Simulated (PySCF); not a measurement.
**17O chemical shifts**

PySCF 2.14 calculation with structure optimised with GFN2-xTB and σ from GIAO-PBE0/pcSseg-1; no solvent model, a single conformation, rapidly exchanging positions averaged, relativity neglected.

Shieldings were converted by a linear fit to measured shifts: 17O: δ = 266.70 − 0.911σ (rms 10.7 ppm, 155 shifts, 12.2 ppm with the 3 outliers that the fit left out vs liquid water, solution or neat liquid). Occasional misses reach two or three times the rms, and more in compound classes unlike the fitted ones.

Task: Give the 17O shifts of `CC(=O)[P@](C)(=S)C(F)(F)F`, `N#Cc1snnc1C=O`, `CC1=C(F)[P@]1(=O)CCCO`, `CO[Si@H]1O[C@@H](C)[C@@H](C)O1`, `COC[SiH2]CC(=O)OC`.

Result: 
```json
{"compound": "CC(=O)[P@](C)(=S)C(F)(F)F", "environment": "carbonyl oxygen", "δ (ppm)": "608.4"}
{"compound": "N#Cc1snnc1C=O", "environment": "aldehyde oxygen", "δ (ppm)": "611.5"}
{"compound": "[CH3:1][C:2]1=[C:3]([F:4])[P@:5]1(=[O:6])[CH2:7][CH2:8][CH2:9][OH:10]", "environment": "O6: P=O oxygen", "δ (ppm)": "84.1"}
{"compound": "[CH3:1][C:2]1=[C:3]([F:4])[P@:5]1(=[O:6])[CH2:7][CH2:8][CH2:9][OH:10]", "environment": "O10: alcohol oxygen", "δ (ppm)": "24.4"}
{"compound": "[CH3:1][O:2][Si@H:3]1[O:4][C@@H:5]([CH3:6])[C@@H:7]([CH3:8])[O:9]1", "environment": "O4/9: oxygen bonded to C, Si, in a 5-membered ring (×2)", "δ (ppm)": "30.7"}
{"compound": "[CH3:1][O:2][Si@H:3]1[O:4][C@@H:5]([CH3:6])[C@@H:7]([CH3:8])[O:9]1", "environment": "O2: oxygen bonded to C, Si", "δ (ppm)": "-3.4"}
{"compound": "[CH3:1][O:2][CH2:3][SiH2:4][CH2:5][C:6](=[O:7])[O:8][CH3:9]", "environment": "O7: ester carbonyl oxygen", "δ (ppm)": "360.8"}
{"compound": "[CH3:1][O:2][CH2:3][SiH2:4][CH2:5][C:6](=[O:7])[O:8][CH3:9]", "environment": "O8: ester alkoxy oxygen", "δ (ppm)": "132.1"}
{"compound": "[CH3:1][O:2][CH2:3][SiH2:4][CH2:5][C:6](=[O:7])[O:8][CH3:9]", "environment": "O2: ether oxygen", "δ (ppm)": "-36.0"}
```

Timing: 5 timed runs behind this (PBE0/pcSseg-1 NMR shielding; inputs of 10 to 21 atoms) needed 21 to 73 s of wall time each (median 41 s), on one thread of Arm Neoverse V1 (where recorded). Some hosts were shared with other jobs.
